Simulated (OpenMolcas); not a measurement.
Pa4+: ligand-field states by method

Pa4+ with 6 ligands (bromide, chloride on the axis) in tetragonal octahedral coordination (D4h) at 2.93 Å, the axial distance 2.775 Å. A charge of +0.333 e stands 2.6 Å behind each ligand. Ligand basis ANO-RCC-VDZP.
```
Pa    0.0000    0.0000    0.0000
Br    2.9300    0.0000    0.0000
Br    0.0000    2.9300    0.0000
Br   -2.9300    0.0000    0.0000
Br    0.0000   -2.9300    0.0000
Cl    0.0000    0.0000    2.7747
Cl    0.0000    0.0000   -2.7747
```

```json
{"Program": "OpenMolcas 26.06", "Basis": "ANO-RCC-VDZP [8s7p5d3f1g]", "Scalar Hamiltonian": "DKH2, point nucleus", "Active space": "1 electron in 7 orbitals (5f)", "State averaging": "2S+1 = 2 odd, 7 roots", "Spin-orbit coupling": "RASSI with atomic mean-field integrals over the reference wave functions"}
```

I. CASSCF
II. SS-CASPT2, IPEA 0.25 Eh, imaginary shift 0.1 Eh (closed shells correlated: 6s 6p and the ligand valence shells)

Spin-free states (labels of D4, the rotations of D4h) in cm-1, each column counted from its own energy of the first state listed:

```tsv
State	Degeneracy	I	II
2B1	1	0	0
2B2	1	709	780
2E	2	809	540
2E	2	2191	2060
2A2	1	2635	2860
```

From I to II, I's first state of the same spin (2B2) moves from 709 to 780 cm-1, by about +73 cm-1. In II another state of that kind comes below it.

With spin-orbit coupling the lowest J multiplet is 1452 (I), 1458 (II) cm-1 wide, a factor of 1.00 from I to II.

χT at 300 K: I 0.36, II 0.36 cm3 K/mol.

Over all roots computed the reference weight is 0.68 in II; a low but even weight reflects the number of correlated electrons. Splittings of an f shell from a small cluster at a set distance can be off by tens of per cent, mostly too small (holds for II). The distance lies 4 % over the 2.81 Å that this model takes as the normal distance (a Shannon-type radius plus a fixed donor radius); by an R⁻⁵ law this alone changes a d-shell field by about -19 %. No measured value stands beside these numbers; the geometry is a model, was not optimised and need not be the one that this ion takes.

Time and hardware: of two timed runs behind this (inputs of 7 atoms), the shorter needed 51 s of wall time and the longer 59 s, on one thread of Arm Neoverse V2. Launch command: `OMP_NUM_THREADS=1 MOLCAS_MEM=2457 MOLCAS_PROJECT=a pymolcas a.inp > a.log`. The hosts were shared with other jobs, which can slow a run.
